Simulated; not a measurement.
C8H21N3Sn⁺, that is Sn(vinyl)(NHEt)3 with one electron fewer. Total charge 1; doublet. Geometry PBE-D4/def2-SVP, that of the neutral singlet; atoms count from 1.

```xyz
33

Sn   -0.084   -0.007   -0.005
C    -2.163   -0.312    0.481
C    -2.824    0.619    1.196
H    -2.682   -1.231    0.153
H    -2.326    1.543    1.540
H    -3.889    0.499    1.471
N     0.223    1.999    0.389
C     1.586    2.496    0.543
C     2.395    2.634   -0.753
H    -0.339    2.610   -0.217
H     1.554    3.485    1.059
H     2.121    1.806    1.230
H     2.545    1.643   -1.233
H     3.399    3.069   -0.566
H     1.876    3.290   -1.484
N     0.458   -0.722   -1.880
C    -0.523   -1.451   -2.678
C    -1.649   -0.614   -3.298
H     0.907    0.017   -2.437
H     0.011   -1.997   -3.493
H    -0.967   -2.252   -2.044
H    -2.253   -0.113   -2.511
H    -2.335   -1.235   -3.912
H    -1.235    0.180   -3.957
N     1.315   -0.883    1.230
C     1.001   -1.194    2.620
C     0.083   -2.402    2.845
H     1.761   -1.674    0.749
H     1.956   -1.356    3.176
H     0.545   -0.292    3.086
H    -0.910   -2.237    2.377
H    -0.078   -2.600    3.926
H     0.521   -3.320    2.396
```

In the def2 sets Sn takes a core potential; there is no spin–orbit coupling. Single mean-field runs in def2-TZVP are fitted with def2-universal-jkfit.

Q: Estimate the Mulliken populations of the heavy atoms from the PBE0/def2-TZVP orbitals of the program.

A: 
```json
{"atom": "Sn1", "charge (e)": "1.04", "spin (α − β)": "-0.11"}
{"atom": "C2", "charge (e)": "-0.41", "spin (α − β)": "0.06"}
{"atom": "C3", "charge (e)": "-0.21", "spin (α − β)": "-0.01"}
{"atom": "N7", "charge (e)": "-0.45", "spin (α − β)": "0.34"}
{"atom": "C8", "charge (e)": "-0.12", "spin (α − β)": "-0.01"}
{"atom": "C9", "charge (e)": "-0.39", "spin (α − β)": "0.03"}
{"atom": "N16", "charge (e)": "-0.40", "spin (α − β)": "0.46"}
{"atom": "C17", "charge (e)": "-0.15", "spin (α − β)": "-0.02"}
{"atom": "C18", "charge (e)": "-0.39", "spin (α − β)": "0.04"}
{"atom": "N25", "charge (e)": "-0.51", "spin (α − β)": "0.19"}
{"atom": "C26", "charge (e)": "-0.13", "spin (α − β)": "-0.01"}
{"atom": "C27", "charge (e)": "-0.38", "spin (α − β)": "0.02"}
```
Mulliken values and Mayer orders depend strongly on the basis.

Q: Where does the spin sit?

A: Summed by element: Sn -0.11, C 0.08, H 0.04, N 0.98, of 1 unpaired in all. Largest on single atoms: N16 0.46, N7 0.34, N25 0.19.

Q: And the Mayer bond orders between bonded heavy atoms (over 0.3)?

A: Sn1–C2 0.88 (2.16 Å); Sn1–N7 0.87 (2.07 Å); Sn1–N16 0.81 (2.08 Å); Sn1–N25 0.94 (2.06 Å); C2–C3 1.92 (1.35 Å); N7–C8 0.98 (1.46 Å); C8–C9 0.99 (1.53 Å); N16–C17 0.98 (1.46 Å); C17–C18 0.98 (1.53 Å); N25–C26 0.97 (1.46 Å); C26–C27 1.00 (1.53 Å).
